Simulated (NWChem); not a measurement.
Molecule: C2H4AgCl; SMILES of its parts C=C.[Ag][Cl]

```xyz
8

Ag     0.0003    -0.0871     0.0000
Cl     0.0003     2.1964     0.0000
C     -0.0001    -2.2185     0.6904
C     -0.0001    -2.2185    -0.6904
H     -0.9379    -2.3150     1.2620
H      0.9377    -2.3155     1.2620
H      0.9377    -2.3155    -1.2620
H     -0.9379    -2.3150    -1.2620
```
Atoms are numbered in this order, from 1.

Level: PBE-D3(BJ)/def2-SVP with def2 effective core potentials on Ag (NWChem), optimised geometry, unscaled harmonic frequencies. def2 effective core potentials on Ag; no spin-orbit coupling.

| frequency (cm⁻¹) | IR intensity (km/mol) |
|---|---|
| 74 | 0.2 |
| 94 | 0.1 |
| 281 | 15.9 |
| 324 | 0.2 |
| 375 | 11.7 |
| 483 | 1.2 |
| 792 | 1.5 |
| 931 | 11.6 |
| 942 | 10.0 |
| 992 | 0.0 |
| 1169 | 0.0 |
| 1275 | 7.9 |
| 1390 | 9.8 |
| 1545 | 3.0 |
| 3065 | 0.0 |
| 3073 | 3.9 |
| 3161 | 0.0 |
| 3180 | 0.5 |

```
Item                                                                                Value
-----------------------------------------------------------------------  ----------------
zero-point energy                                                           33.1 kcal/mol
thermal correction to the enthalpy at 298.15 K (with zero-point energy)     37.4 kcal/mol
heat capacity Cv                                                         18.5 cal/(mol K)
entropy at 298.15 K and 1 atm (symmetry number 2)                        78.8 cal/(mol K)
```

Rigid rotor and harmonic oscillator; modes under 100 cm⁻¹ make the entropy uncertain.
